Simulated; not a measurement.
Values are calculated unless marked as measured or tabulated.
Pa IV, configuration [Rn] 5f1 7f1 (not the ground configuration). Level of theory: scalar-relativistic Kohn-Sham, PBE, spin-polarised, spherical densities, finite nucleus; open shells are filled with parallel spins first (spin-orbit coupling, left out, can overturn this in heavy ions); Fermi nuclear charge, rms radius 5.6995 fm (a radial shooting solver on a logarithmic mesh with Libxc functionals).

Normalised radial functions P(r) = r R(r), r in bohr:

r,6s down
0.0006548,0.0490
0.0009236,0.0616
0.001292,0.0760
0.001823,0.0924
0.002551,0.1088
0.003599,0.1232
0.005036,0.1302
0.007103,0.1228
0.00994,0.0919
0.01402,0.0282
0.01962,-0.0632
0.02746,-0.1572
0.03873,-0.1945
0.05419,-0.1018
0.07644,0.1194
0.107,0.2748
0.1509,0.1045
0.2111,-0.2872
0.2978,-0.3065
0.4168,0.2538
0.5879,0.5453
0.8227,-0.0913
1.16,-0.8907
1.624,-0.9073
2.291,-0.4148
3.205,-0.0892
4.521,-0.0069
6.327,-0.0002
8.924,0.0000
12.49,0.0000
17.62,0.0000
24.65,0.0000

6s down: eigenvalue -76.803 eV, 5 radial nodes at r = 0.0157, 0.0644, 0.165, 0.365, 0.796 bohr, <r> = 1.48 bohr, 90 % of the charge inside 2.09 bohr.

The run behind this took 0.37 s of wall time on one thread (processor not recorded).
